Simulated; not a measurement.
`CC(Cl)BN` + H₂ → `BC(C)Cl` + NH₃  (hydrogenolysis of a B–N bond)

Gas-phase electronic energies from the program, PBE0-D4/def2-TZVP geometries. CBS: MP2 limit from def2 TZ/QZ plus the TZ coupled-cluster correction, frozen cores. This one scheme is used for every species. Each species was taken in one conformer, which may not be the lowest. Close contacts that the SMILES don't draw, and that count in the energies: Cl···B 2.13 Å in `BC(C)Cl`.

```csv
species,HF/def2-QZVPP energy (Eh)
`CC(Cl)BN`,-618.59187
H₂,-1.13348
`BC(C)Cl`,-563.45908
NH₃,-56.22439
```

**Question.** Work out ΔE.

**Answer.** ΔE = (-563.45908) + (-56.22439) − (-618.59187) − (-1.13348) = 0.04188 Eh = +26.3 kcal/mol. CCSD(T)/CBS gives +26.6 kcal/mol.

Largest T1 diagnostic among the species: 0.011.

Leaving LDA and LC-ωPBE aside and taking each functional with its dispersion term where it has one, the values, not all of them listed here, spread over 2.4 kcal/mol, from HSE06-D4 to CAM-B3LYP-D4. LDA lies +2.1 kcal/mol from PBE without D4. At CCSD(T), def2-SVP lies +3.9 kcal/mol from the extrapolated value and def2-TZVPP +0.0 kcal/mol.

Wall times of runs on species here (2 to 12 atoms): PBE0-D4/def2-TZVPP single point (4 runs), 0.05 to 6 s each; PBE0-D4/def2-TZVP vibrational analysis (4 runs), 0.15 s to 4.3 min each. They ran on 2 to 4 threads of various AMD EPYC and Arm Neoverse processors (where recorded). Some hosts were shared, and the program was a development build.
